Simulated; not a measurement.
Consider the cleavage of the Si–Si bond: `C[SiH]([SiH3])BN` + `C/N=C\N` → `C/N=C/N[SiH3]` + `C[SiH2]BN`.

Program: an electronic-structure code. Geometries: PBE0-D4/def2-TZVP. ΔE: electronic, gas phase. CCSD(T)/CBS is the MP2 limit (def2-TZVPP, def2-QZVPP) plus CCSD(T) − MP2 in def2-TZVPP, frozen cores. Double bonds are as drawn, so ΔE can hold a change between cis and trans. Each species was taken in one conformer, which may not be the lowest.

```
           species  MP2/CBS(def2) energy (Eh)
`C[SiH]([SiH3])BN`                 -701.66237
         `C/N=C\N`                 -189.03701
   `C/N=C/N[SiH3]`                 -479.31821
       `C[SiH2]BN`                 -411.40540
```

**Question.** Work out ΔE.

**Answer.** ΔE = (-479.31821) + (-411.40540) − (-701.66237) − (-189.03701) = -0.02423 Eh = -63.6 kJ/mol. CCSD(T)/CBS gives -57.3 kJ/mol.

Largest T1 diagnostic among the species: 0.013.

From PBE to PBE0 (25 % exact exchange), in def2-TZVPP and without D4, ΔE moves by −5.8 kJ/mol. In def2-TZVPP, CCSD(T) changes the Hartree–Fock value by +19.0 kJ/mol (the triples alone add +2.7 kJ/mol) and MP2 changes it by +12.7 kJ/mol.

Wall times of runs on species here (10 to 15 atoms): PBE0-D4/def2-TZVPP single point (4 runs), 2.7 to 4.2 s each; CCSD(T)/def2-TZVPP single point (4 runs), 33 s to 16 min each. They ran on 2 to 4 threads of various Arm Neoverse and Intel Xeon processors. The hosts were shared, and the program was a development build.
